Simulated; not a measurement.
Reactions of BrH₃OSiSn (`[SiH3][O][Sn][Br]`).

Computed with an electronic-structure code on PBE0-D4/def2-TZVP structures; ΔE is electronic, products minus reactants. CCSD(T)/CBS is the MP2 limit (def2-TZVPP, def2-QZVPP) plus CCSD(T) − MP2 in def2-TZVPP, frozen cores. This one scheme is used for every species. DFT in def2-TZVPP. def2 core potentials past Kr. For Br, Ge, Mg, Sn outer-core shells are correlated without core-valence functions, which leaves a few kJ/mol of doubt a bond. Scalar relativity is left out up to krypton. One conformer a species, not always the lowest.

| reaction | CCSD(T)/CBS(def2) (eV) |
| --- | --- |
| `[SiH3][O][Sn][Br]` + `[OH][Mg][O][SiH3]` → `[SiH3][O][Mg][O][SiH3]` + `[OH][Sn][Br]` | ? |
| `[SiH3][O][Sn][Br]` + `Clc1ccco1` → `[SiH3][O][Sn][Cl]` + `Brc1ccco1` | ? |
| `[SiH3][O][Sn][Br]` + `FCS` → `[F][Sn][Br]` + `[SiH3]OCS` | -0.06 |
| `[SiH3][O][Sn][Br]` + CH₃OH → `C[O][Sn][Br]` + silanol | 0.16 |
| `[SiH3][O][Sn][Br]` + HCl → `[SiH3][O][Sn][Cl]` + HBr | ? |
| `[SiH3][O][Sn][Br]` + `[SH][GeH3]` → `[SiH3][S][GeH3]` + `[OH][Sn][Br]` | 0.51 |
| `[SiH3][O][Sn][Br]` + H–F → `[F][Sn][O][SiH3]` + HBr | 0.46 |
| `[SiH3][O][Sn][Br]` + NH₃ → `[NH2][Sn][Br]` + silanol | 0.49 |
| `[SiH3][O][Sn][Br]` + `C[O][Zn][OH]` → `C[O][Zn][O][SiH3]` + `[OH][Sn][Br]` | 0.06 |
| `[SiH3][O][Sn][Br]` + HBr → `[Br][Sn][Br]` + silanol | -0.55 |

(1) Fill in the missing values. (An estimate is asked.)

Largest T1 diagnostic: 0.017, for `C[O][Zn][OH]`.

Results:

(1) The program gave: `[SiH3][O][Sn][Br]` + `[OH][Mg][O][SiH3]` → `[SiH3][O][Mg][O][SiH3]` + `[OH][Sn][Br]`: -0.12 eV; `[SiH3][O][Sn][Br]` + `Clc1ccco1` → `[SiH3][O][Sn][Cl]` + `Brc1ccco1`: +0.11 eV; `[SiH3][O][Sn][Br]` + HCl → `[SiH3][O][Sn][Cl]` + HBr: +0.15 eV.

Wall times of runs on species here (2 to 11 atoms): PBE0-D4/def2-TZVPP single point (24 runs), 0.15 to 6.5 s each on 2 to 4 threads, plus one NVIDIA H100 GPU for one of the runs; PBE0-D4/def2-TZVP vibrational analysis (23 runs), 1.2 s to 3 min each on 2 to 4 threads, plus one NVIDIA H100 GPU for one of the runs. They ran on various AMD EPYC, Arm Neoverse and Intel Xeon processors (where recorded). Some hosts and some GPUs were shared, and the program was a development build.
